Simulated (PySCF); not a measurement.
Method: ωB97X-D3(BJ)/def2-TZVP // PBE0-D3(BJ)/def2-SVP run with PySCF. Gas-phase values, no solvent. Excitations are Tamm–Dancoff values on a coarser integration grid. The basis has no diffuse functions, so Rydberg states are missing or too high.

Reference species (SMILES): `[CH]1=Cc2cccc[c]2[GeH2]1` (neutral, multiplicity 1).

```yaml
HOMO: -8.69 eV
brightest of the four lowest singlets (TDA): 6.68 eV
```

Changed species: `C1C=Cc2c1cccc2` (E = C; the reference has E = [GeH2]).

Task: Give the shifts of the HOMO and brightest of the four lowest singlets (TDA).

Result: the HOMO goes up by 0.28 eV, to -8.41 eV; the brightest of the four lowest singlets (TDA) rises by 0.27 eV, to 6.95 eV.
